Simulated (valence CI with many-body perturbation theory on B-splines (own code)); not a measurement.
## Which ion has this spectrum?

A relativistic CI+MBPT calculation for an atom or ion with 51 electrons gives these levels (cm⁻¹):

```tsv
J	Parity	E	g
5/2	odd	0	0.76
7/2	odd	168006	0.97
5/2	odd	180601	0.91
3/2	odd	188309	0.84
1/2	odd	205280	-0.06
15/2	odd	213047	0.99
9/2	odd	219655	1.00
11/2	odd	232660	1.00
13/2	odd	238442	0.99
7/2	odd	251784	1.06
9/2	odd	275347	1.07
5/2	odd	293246	1.24
11/2	odd	303964	1.10
3/2	odd	314542	1.49
```

The energies are calculated, and their last digits are not significant.

Question: Which is it?
A. Lr52+
B. Fm49+
C. Es48+
D. No51+

Answer: D. No51+, ground level (4f5/2^5) J=5/2.

Run time: the run behind this needed 5.3 min (wall time) on one thread of Intel Xeon at 2.3 GHz. The host was shared with other jobs.
